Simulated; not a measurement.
Values are calculated unless marked as measured or tabulated.
All-electron atom: Hg2+ in [Xe] 4f14 5d10. Level of theory: Dirac Kohn-Sham, PBE, spin-unpolarised, spherical densities, point nucleus (a radial shooting solver on a logarithmic mesh with Libxc functionals).

Spin-orbit splittings of the eigenvalues, e(l+1/2) - e(l-1/2), with zeta = 2 splitting/(2l+1) and mean radii in bohr:

shell  occ.  splitting (eV)  zeta (eV)  <r> j=l-1/2  <r> j=l+1/2
2p        6            1948       1299      0.05692      0.06560
3p        6           431.5      287.7       0.1704       0.1863
3d       10           92.43      36.97       0.1621       0.1670
4p        6           104.2      69.46       0.4011       0.4353
4d       10           19.42      7.768       0.4425       0.4536
4f       14           4.192      1.198       0.4793       0.4860
5p        6           18.24      12.16       0.9725        1.069
5d       10           1.922     0.7686        1.412        1.465

Cost: the calculation behind this took 0.24 s of wall time on one thread of Arm Neoverse N1. The host was shared with other jobs, which can slow a run.
